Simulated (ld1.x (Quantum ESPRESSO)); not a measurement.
## titanium (Ti): TM pseudisation with LDA (PZ), scalar-relativistic reference atom.

* Element: titanium (Ti)
* Generator: ld1.x (Quantum ESPRESSO) 7.5
* Type: norm-conserving Troullier–Martins (Kleinman–Bylander form)
* Functional: LDA (PZ)
* Relativity: scalar-relativistic
* Frozen core: [Ne]
* Valence charge: 12
* Reference configuration: 3s2 3p6 3d2 4s0 4p0 (charge +2)
* Partial waves: 3p (bound): rc 1.00 bohr; 3d (bound): rc 1.25 bohr; 3s (bound): rc 1.15 bohr
* Local potential: the s channel
* Core correction: Bessel-smoothed model core inside 0.60 bohr

All-electron outer shells of the reference configuration (LDA (PZ), scalar-relativistic, ld1.x):

| shell | level (eV) | outermost node (bohr) | outermost maximum (bohr) |
| --- | --- | --- | --- |
| 2p | -459.97 | – | 0.22 |
| 3s | -78.26 | 0.40 | 0.87 |
| 3p | -54.76 | 0.37 | 0.90 |
| 3d | -19.93 | – | 0.97 |
| 4s | -16.94 | 1.23 | 2.58 |
| 4p | -12.35 | 1.35 | 2.99 |

Calculated quality:

- Cutoffs needed: 110 Ry and 180 Ry (the cutoffs (Ry, on a coarse ladder) from which the occupation-weighted sum of valence levels, in a spherical-Bessel basis at the reference potential, stays within 10 and 1 mRy of its value at 400 Ry)
- Ghost test: no extra level below or beside the all-electron valence levels (p, d, s, f tested) (spherical-Bessel basis up to 400 Ry, 20 bohr box)
- Configuration tests: 1 of 9 tests not solved or not reliable

Generation and tests took about 1.5 s on one core of a shared server CPU.
